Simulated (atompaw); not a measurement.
## LDA (PW92) PAW (atompaw) dataset for nitrogen, scalar-relativistic all-electron reference.

| Quantity | Value |
| --- | --- |
| Element | N |
| Generator | atompaw 4.2.0.5 |
| Type | PAW |
| Functional | LDA (PW92) |
| Relativity | scalar-relativistic |
| Frozen core | [He] |
| Valence charge | 5 |
| Reference configuration | 2s2 2p3 |
| Partial waves | 2s (bound): rc 1.65 bohr; 2s channel at 0.4 Ry: rc 1.65 bohr; 2p (bound): rc 1.65 bohr; 2p channel at 2.65 Ry: rc 1.65 bohr; 3d channel at 0.45 Ry: rc 1.65 bohr; 3d channel at 2.05 Ry: rc 1.65 bohr |
| Local potential | troulliermartins scheme with l = 3 at 1 Ry, radius 1.60 bohr |
| Core correction | smooth core density matched at 1.20 bohr |
| Augmentation charge | besselshape compensation charge, radius 1.50 bohr; PAW radius 1.65 bohr; waves and projectors: custom polynom2 7 10 vanderbiltortho |

Results:

```json
{"Cutoffs needed": "21 Ry and 25 Ry (the cutoffs (Ry, on a coarse ladder) from which the occupation-weighted sum of valence levels, in a spherical-Bessel basis at the reference potential, stays within 10 and 1 mRy of its value at 400 Ry)", "Ghost test": "no extra level below or beside the all-electron valence levels (s, p, d, f tested) (spherical-Bessel basis up to 400 Ry, 20 bohr box)", "Lowest eigenvalue of the overlap operator": "0.56 (s channel)", "Overlap eigenvalues printed by atompaw (projector basis)": "0.0018, 2.27, 2.6, 29.6, 113, 1.56e+03", "Share of each valence orbital outside the PAW sphere": "2s 25 %, 2p 33 %"}
```

Generation and tests took about 2.7 s on one core of a shared server CPU.
